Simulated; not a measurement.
Consider the cleavage of the Si–Ge bond: `N[SiH](N)[GeH3]` + CH₃NH₂ → `CN[SiH](N)N` + GeH₄.

Computed with an electronic-structure code on PBE0-D4/def2-TZVP structures; ΔE is electronic, products minus reactants. CCSD(T)/CBS is the MP2 limit (def2-TZVPP, def2-QZVPP) plus CCSD(T) − MP2 in def2-TZVPP, frozen cores. Functionals use def2-TZVPP. For Ge outer-core shells are correlated without core-valence functions, which leaves a few kJ/mol of doubt a bond. Scalar relativity is left out up to krypton. Each species was taken in one conformer, which may not be the lowest.

`N[SiH](N)[GeH3]`:

```xyz
12

N     0.170   -1.198   -1.339
Si    0.598   -0.265    0.032
N     1.533    1.065   -0.511
Ge   -1.480    0.258    1.093
H    -0.641   -1.793   -1.332
H     0.878   -1.534   -1.973
H     1.486   -0.916    1.043
H     2.232    1.467    0.092
H     1.151    1.745   -1.148
H    -2.389   -0.978    1.267
H    -2.283    1.294    0.280
H    -1.256    0.855    2.496
```

CH₃NH₂:

Z-matrix (Å, degrees):
```
C
N 1 1.453
H 1 1.092 2 109.4
H 1 1.100 2 115.4 3 -121.6
H 1 1.092 2 109.4 3 116.8
H 2 1.012 1 110.6 3 62.6
H 2 1.012 1 110.6 3 -179.3
```

`CN[SiH](N)N`:

Z-matrix (Å, degrees):
```
C
N 1 1.445
H 1 1.098 2 113.1
H 1 1.096 2 111.5 3 -121.6
H 1 1.091 2 109.2 3 119.6
Si 2 1.709 1 126.7 3 -97.9
H 2 1.008 1 113.9 3 59.6
N 6 1.717 2 103.5 1 -171.2
N 6 1.715 2 105.4 1 -41.1
H 6 1.493 2 119.5 1 74.2
H 8 1.007 6 119.8 2 -156.7
H 8 1.007 6 121.2 2 56.4
H 9 1.007 6 121.9 2 -54.8
H 9 1.006 6 120.1 2 155.4
```

GeH₄:

Cartesian coordinates in Å:
```
Ge 0.000 0.000 0.000
H -0.123 -1.264 -0.860
H -0.485 1.214 -0.803
H 1.466 0.205 0.401
H -0.859 -0.154 1.262
```

| level | ΔE (eV) |
| --- | --- |
| PBE-D4 | -0.50 |
| ωB97X-V | -0.66 |
| B2PLYP | -0.66 |
| SCS-MP2/def2-QZVPP | -0.71 |

Question: What does CCSD(T)/CBS give? (Estimate.)

Answer: the program gave: -0.64 eV. The listed levels differ from it by 0.14, -0.02, -0.02, -0.07 eV.

Largest T1 diagnostic among the species: 0.012.

From PBE to PBE0 (25 % exact exchange), in def2-TZVPP and without D4, ΔE moves by −0.06 eV. In def2-TZVPP, CCSD(T) changes the Hartree–Fock value by +0.09 eV (the triples alone add +0.01 eV) and MP2 changes it by +0.05 eV.

CCSD(T)/CBS has its own doubt, a few kJ/mol and more with outer-core shells, so smaller differences from it don't rank the levels.

Wall times of runs on species here (5 to 14 atoms): PBE-D4/def2-TZVPP single point (4 runs), 0.8 to 3 s each on 2 to 4 threads; PBE0-D4/def2-TZVPP single point (4 runs), 0.7 to 3.5 s each on 2 to 4 threads; PBE0-D4/def2-TZVP relaxation (4 runs), 2.5 to 84 s each on 2 to 4 threads; PBE0-D4/def2-TZVP vibrational analysis (2 runs), 17 to 25 s each on 2 threads; CCSD(T)/def2-QZVPP single point, 33 s on 2 threads; CCSD(T)/def2-TZVPP single point (4 runs), 2.8 s to 4.9 min each on 2 to 4 threads. They ran on Arm Neoverse V1 or Arm Neoverse V2 (where recorded). Some hosts were shared with other jobs. The program was a development build.
